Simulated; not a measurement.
# A relaxation, step by step

CHF$_{3}$Li (charge +1), closed shell, PBE0-D4/def2-TZVP. Settings:

```yaml
hamiltonian: {xc: pbe0, dispersion: d4}
relax: {f_tol: 0.005, max_steps: 200}
```

Start:

```
6
angstrom
Li 0.2586 0.2764 -2.0246
F -0.7423 0.7863 -0.3690
C -0.0440 -0.0436 0.5051
F -0.8246 -1.0011 0.9077
F 0.9322 -0.5666 -0.3398
H 0.4201 0.5485 1.3204
```

```json
{"step": "1", "energy less the last (meV)": "29.1", "largest force component (eV/Å)": "0.575"}
{"step": "2", "energy less the last (meV)": "5.5", "largest force component (eV/Å)": "0.291"}
{"step": "3", "energy less the last (meV)": "0.4", "largest force component (eV/Å)": "0.065"}
{"step": "4", "energy less the last (meV)": "0.2", "largest force component (eV/Å)": "0.027"}
{"step": "5", "energy less the last (meV)": "0.0", "largest force component (eV/Å)": "0.005"}
{"step": "6", "energy less the last (meV)": "0.0", "largest force component (eV/Å)": "0.004"}
```

Step 2, positions (Å) and forces (eV/Å):

```csv
atom,x,y,z,Fx,Fy,Fz
Li1,0.257,0.274,-2.022,0.000,-0.001,-0.029
F2,-0.738,0.782,-0.361,0.169,-0.231,0.269
C3,-0.042,-0.041,0.503,0.068,0.079,-0.291
F4,-0.819,-0.994,0.901,0.110,0.135,-0.077
F5,0.927,-0.563,-0.332,-0.266,0.121,0.261
H6,0.415,0.542,1.309,-0.080,-0.102,-0.132
```

Step 3, positions (Å) and forces (eV/Å):

| atom | x | y | z | Fx | Fy | Fz |
| --- | --- | --- | --- | --- | --- | --- |
| Li1 | 0.255 | 0.272 | -2.022 | 0.000 | 0.000 | -0.034 |
| F2 | -0.734 | 0.780 | -0.353 | -0.013 | 0.003 | 0.022 |
| C3 | -0.041 | -0.039 | 0.500 | 0.035 | 0.042 | -0.065 |
| F4 | -0.816 | -0.991 | 0.896 | -0.028 | -0.034 | 0.021 |
| F5 | 0.924 | -0.559 | -0.325 | 0.005 | -0.012 | 0.022 |
| H6 | 0.412 | 0.539 | 1.304 | 0.000 | 0.001 | 0.034 |

Step 4, positions (Å) and forces (eV/Å):

| atom | x | y | z | Fx | Fy | Fz |
| --- | --- | --- | --- | --- | --- | --- |
| Li1 | 0.254 | 0.270 | -2.025 | 0.000 | -0.001 | -0.027 |
| F2 | -0.733 | 0.781 | -0.353 | -0.010 | 0.006 | 0.011 |
| C3 | -0.040 | -0.039 | 0.500 | 0.016 | 0.019 | -0.021 |
| F4 | -0.817 | -0.992 | 0.895 | -0.011 | -0.014 | 0.008 |
| F5 | 0.925 | -0.558 | -0.324 | 0.008 | -0.009 | 0.011 |
| H6 | 0.412 | 0.538 | 1.306 | -0.002 | -0.002 | 0.017 |

Last step (6):

```tsv
atom	x (Å)	y (Å)	z (Å)
Li1	0.2484	0.2636	-2.0349
F2	-0.7298	0.7854	-0.3494
C3	-0.0387	-0.0371	0.5012
F4	-0.8172	-0.9923	0.8902
F5	0.9283	-0.5542	-0.3205
H6	0.4090	0.5346	1.3135
```

The run took about 8.5 s on 4 CPU threads of an Intel Xeon Platinum 8259CL (shared host).
